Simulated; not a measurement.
Results of a calculation; reference values are marked as such.
Rf2+, configuration [Hg] 5f14 6p5.75 7s2 6d0.25 (fractional occupations, a model configuration). Code: a radial shooting solver on a logarithmic mesh with Libxc functionals. Model: non-relativistic Kohn-Sham, r2SCAN, spin-unpolarised, spherical densities, point nucleus; meta-GGA in the generalised Kohn-Sham scheme; relativity is left out, which matters for an element this heavy.

Unscreened Slater integrals over Kohn-Sham orbitals (cm^-1). Empty in this configuration: 7p.

| integral | value |
|---|---|
| F0(7s,7s) | 59107 |
| F0(7s,6d) | 68582 |
| G2(7s,6d) | 15497 |
| F0(7s,6p) | 72052 |
| G1(7s,6p) | 5249.8 |
| F0(7s,5f) | 75697 |
| G3(7s,5f) | 2818.8 |
| F0(7s,7p) | 55363 |
| G1(7s,7p) | 37679 |
| F0(6d,6d) | 94662 |
| F2(6d,6d) | 50378 |
| F4(6d,6d) | 33609 |
| F0(6d,6p) | 107460 |
| F2(6d,6p) | 54256 |
| G1(6d,6p) | 64218 |
| G3(6d,6p) | 40190 |
| F0(6d,5f) | 118770 |
| F2(6d,5f) | 34344 |
| F4(6d,5f) | 17002 |
| G1(6d,5f) | 13115 |
| G3(6d,5f) | 11254 |
| G5(6d,5f) | 8899.2 |
| F0(6d,7p) | 62219 |
| F2(6d,7p) | 23171 |
| G1(6d,7p) | 10658 |
| G3(6d,7p) | 8953.9 |
| F0(6p,6p) | 128870 |
| F2(6p,6p) | 71022 |
| F0(6p,5f) | 152880 |
| F2(6p,5f) | 58143 |
| G2(6p,5f) | 27253 |
| G4(6p,5f) | 21631 |
| F0(6p,7p) | 64861 |
| F2(6p,7p) | 17341 |
| G0(6p,7p) | 3082.7 |
| G2(6p,7p) | 4358.6 |
| F0(5f,5f) | 226870 |
| F2(5f,5f) | 114470 |
| F4(5f,5f) | 75613 |
| F6(5f,5f) | 55886 |
| F0(5f,7p) | 67790 |
| F2(5f,7p) | 9943.9 |
| G2(5f,7p) | 2478.0 |
| G4(5f,7p) | 2236.8 |
| F0(7p,7p) | 52478 |
| F2(7p,7p) | 29540 |

Derived for the open shells (J is the average intra-shell exchange parameter used in DFT+U). 6p: J = F2/5 = 14200 cm^-1. 6d: Racah B = F2/49 - 5 F4/441 = 647.1 cm^-1, C = 35 F4/441 = 2667 cm^-1, C/B = 4.12, F4/F2 = 0.667, J = (F2 + F4)/14 = 5999 cm^-1.

Cost: the calculation behind this needed 0.22 s of wall time on one thread (processor not recorded).
